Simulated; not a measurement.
Results of a calculation; reference values are marked as such.
Nb IV, configuration [Kr] 4d2.

Level of theory: scalar-relativistic Kohn-Sham, exchange-only B88, spin-polarised, spherical densities, point nucleus; open shells are filled with parallel spins first (spin-orbit coupling, left out, can overturn this in heavy ions) (a radial shooting solver on a logarithmic mesh with Libxc functionals).

Energy parts (eV):
total: -103854.563
kinetic: 106985.287
electron-nucleus: -249120.457
Hartree: 41448.437
exchange: -3167.830

Orbitals (lengths in bohr, moments of r in powers of bohr; r(max) is where P^2 peaks; r(90%) holds 90 % of the orbital's charge):
[
 {"orbital": "1s down", "occ.": "1", "eigenvalue (eV)": "-18842.34", "<r>": "0.03609", "r(max)": "0.02349", "r(90%)": "0.0646"},
 {"orbital": "1s up", "occ.": "1", "eigenvalue (eV)": "-18842.33", "<r>": "0.03609", "r(max)": "0.02349", "r(90%)": "0.0646"},
 {"orbital": "2s up", "occ.": "1", "eigenvalue (eV)": "-2661.642", "<r>": "0.1580", "r(max)": "0.1332", "r(90%)": "0.244"},
 {"orbital": "2s down", "occ.": "1", "eigenvalue (eV)": "-2661.410", "<r>": "0.1580", "r(max)": "0.1332", "r(90%)": "0.244"},
 {"orbital": "2p up", "occ.": "3", "eigenvalue (eV)": "-2380.104", "<r>": "0.1377", "r(max)": "0.1064", "r(90%)": "0.224"},
 {"orbital": "2p down", "occ.": "3", "eigenvalue (eV)": "-2379.934", "<r>": "0.1377", "r(max)": "0.1064", "r(90%)": "0.224"},
 {"orbital": "3s up", "occ.": "1", "eigenvalue (eV)": "-468.7786", "<r>": "0.4433", "r(max)": "0.3955", "r(90%)": "0.656"},
 {"orbital": "3s down", "occ.": "1", "eigenvalue (eV)": "-468.6476", "<r>": "0.4433", "r(max)": "0.3956", "r(90%)": "0.656"},
 {"orbital": "3p up", "occ.": "3", "eigenvalue (eV)": "-376.7966", "<r>": "0.4459", "r(max)": "0.3892", "r(90%)": "0.675"},
 {"orbital": "3p down", "occ.": "3", "eigenvalue (eV)": "-376.6495", "<r>": "0.4458", "r(max)": "0.3893", "r(90%)": "0.675"},
 {"orbital": "3d up", "occ.": "5", "eigenvalue (eV)": "-226.4067", "<r>": "0.4330", "r(max)": "0.3342", "r(90%)": "0.694"},
 {"orbital": "3d down", "occ.": "5", "eigenvalue (eV)": "-226.1800", "<r>": "0.4329", "r(max)": "0.3343", "r(90%)": "0.694"},
 {"orbital": "4s up", "occ.": "1", "eigenvalue (eV)": "-88.3490", "<r>": "1.149", "r(max)": "1.030", "r(90%)": "1.67"},
 {"orbital": "4s down", "occ.": "1", "eigenvalue (eV)": "-86.8105", "<r>": "1.143", "r(max)": "1.026", "r(90%)": "1.66"},
 {"orbital": "4p up", "occ.": "3", "eigenvalue (eV)": "-64.1386", "<r>": "1.277", "r(max)": "1.118", "r(90%)": "1.89"},
 {"orbital": "4p down", "occ.": "3", "eigenvalue (eV)": "-62.3965", "<r>": "1.269", "r(max)": "1.112", "r(90%)": "1.88"},
 {"orbital": "4d up", "occ.": "2", "eigenvalue (eV)": "-30.3763", "<r>": "1.727", "r(max)": "1.407", "r(90%)": "2.66"},
 {"orbital": "4d down", "occ.": "0", "eigenvalue (eV)": "-28.3441", "<r>": "1.728", "r(max)": "1.394", "r(90%)": "2.68"}
]

The highest occupied level is 4d up at -30.376 eV. Spin moment in Bohr magnetons: 2. For comparison, the ionisation energy in NIST's Atomic Spectra Database is 37.61 eV (measured). In exact Kohn-Sham theory the highest level is minus the ionisation energy, but local and semilocal functionals leave it too shallow, through self-interaction and a potential that decays too fast; potentials with the right tail come closer.

Run time: the calculation behind this took 0.24 s of wall time on one thread (processor not recorded).
